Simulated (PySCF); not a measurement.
Cl$_{4}$Ti, singlet, at a GFN2-xTB geometry (such geometries of metal compounds can be far from the true shape), with bond 5-1 at 1.8 times its length.

Here is a job for PySCF.
```python
from pyscf import gto, scf, mcscf
import numpy

mol = gto.Mole()
mol.atom = '''
    Ti   -0.000000   -0.000000    0.000000
    Cl    1.694742   -0.540217   -1.137113
    Cl    0.595158    0.470024    1.970248
    Cl   -0.927583    1.682437   -0.875219
    Cl   -2.452171   -2.902040    0.075753
'''
mol.basis = 'sto-3g'
mol.charge = 0
mol.spin = 0
mol.verbose = 4
mol.build()

mf = scf.RHF(mol)
mf.kernel()
mc = mcscf.CASSCF(mf, 5, 6)
mc.fix_spin_(ss=0.0)
mc.kernel()
occ = numpy.linalg.eigvalsh(mc.fcisolver.make_rdm1(mc.ci, mc.ncas, mc.nelecas))[::-1]
ss = mc.fcisolver.spin_square(mc.ci, mc.ncas, mc.nelecas)[0]
print('natural occupations', occ.round(4), ' <S^2>', round(ss, 4))
```

**Question.** Give the SCF-reference HOMO-LUMO gap at the level CASSCF(6,5)/STO-3G (PySCF).

**Answer.** 6.84 eV

**Question.** What total energy does CASSCF(6,5)/STO-3G give?

**Answer.** -2658.3643 Eh

**Question.** Predict the SCF-reference Mulliken (on the basis functions themselves) charges in atom order from CASSCF(6,5)/STO-3G.

**Answer.** Ti1 1.14, Cl2 -0.20, Cl3 -0.20, Cl4 -0.20, Cl5 -0.55

**Question.** What is the computed natural occupations of the active orbitals (CASSCF(6,5)/STO-3G)?

**Answer.** 2.00, 1.99, 1.46, 0.54, 0.01

**Question.** Estimate the SCF-reference dipole moment that CASSCF(6,5)/STO-3G returns for this input.

**Answer.** 7.36 D
